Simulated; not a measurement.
Consider the formal exchange of groups at a B–N bond: `BN=C=O` + `F[SiH](F)F` → `B[Si](F)(F)F` + `N=C=O`.

Program: an electronic-structure code. Geometries: PBE0-D4/def2-TZVP. ΔE: electronic, gas phase. CCSD(T)/CBS is the MP2 limit (def2-TZVPP, def2-QZVPP) plus CCSD(T) − MP2 in def2-TZVPP, frozen cores. This one scheme is used for every species. One conformer a species, not always the lowest.

`BN=C=O`:

```xyz
6

B    -0.948   -0.085    0.522
N     0.323   -0.205   -0.062
C     1.297    0.078   -0.696
O     2.272    0.287   -1.293
H    -1.580    0.914    0.347
H    -1.363   -0.990    1.181
```

`F[SiH](F)F`:

Z-matrix (Å, degrees):
```
Si
F 1 1.573
F 1 1.573 2 108.3
F 1 1.573 2 108.3 3 117.1
H 1 1.461 2 110.7 3 -121.4
```

`B[Si](F)(F)F`:

Z-matrix (Å, degrees):
```
Si
F 1 1.583
F 1 1.581 2 106.8
B 1 2.004 2 109.8 3 124.4
F 1 1.582 2 107.7 3 -113.9
H 4 1.193 1 119.2 2 69.2
H 4 1.192 1 122.0 2 -109.9
```

`N=C=O`:

```xyz
4

N     0.503   -0.480    0.320
C    -0.210    0.161   -0.414
O    -0.839    0.703   -1.225
H     0.547   -0.384    1.319
```

| species | SCS-MP2/def2-TZVPP energy (Eh) |
| --- | --- |
| `BN=C=O` | -193.78901 |
| `F[SiH](F)F` | -589.04268 |
| `B[Si](F)(F)F` | -614.37930 |
| `N=C=O` | -168.39656 |

Problem. Work out ΔE.

Solution. ΔE = (-614.37930) + (-168.39656) − (-193.78901) − (-589.04268) = 0.05583 Eh = +146.6 kJ/mol. CCSD(T)/CBS gives +138.5 kJ/mol.

Largest T1 diagnostic among the species: 0.018.

At CCSD(T), def2-SVP lies +14.0 kJ/mol from the extrapolated value and def2-TZVPP +0.7 kJ/mol. Leaving LDA and LC-ωPBE aside and taking each functional with its dispersion term where it has one, the values, not all of them listed here, spread over 13.7 kJ/mol, from revPBE-D4 to B2PLYP. LDA lies +9.1 kJ/mol from PBE without D4. From BLYP to BHLYP (50 % exact exchange), in def2-TZVPP and without D4, ΔE moves by +4.0 kJ/mol.

Wall times of runs on species here (4 to 7 atoms): revPBE-D4/def2-TZVPP single point (4 runs), 1 to 1.7 s each; PBE0-D4/def2-TZVPP single point (4 runs), 1.1 to 2.4 s each; PBE-D4/def2-TZVPP single point (4 runs), 1.2 to 2.1 s each; PBE0-D4/def2-TZVP relaxation (4 runs), 9.5 to 42 s each; CCSD(T)/def2-TZVPP single point (4 runs), 3.2 to 70 s each; PBE0-D4/def2-TZVP vibrational analysis (4 runs), 16 to 76 s each. They ran on 2 threads of AMD EPYC 7R13 (where recorded). Some hosts were shared, so the times are rough. The program was a development build.
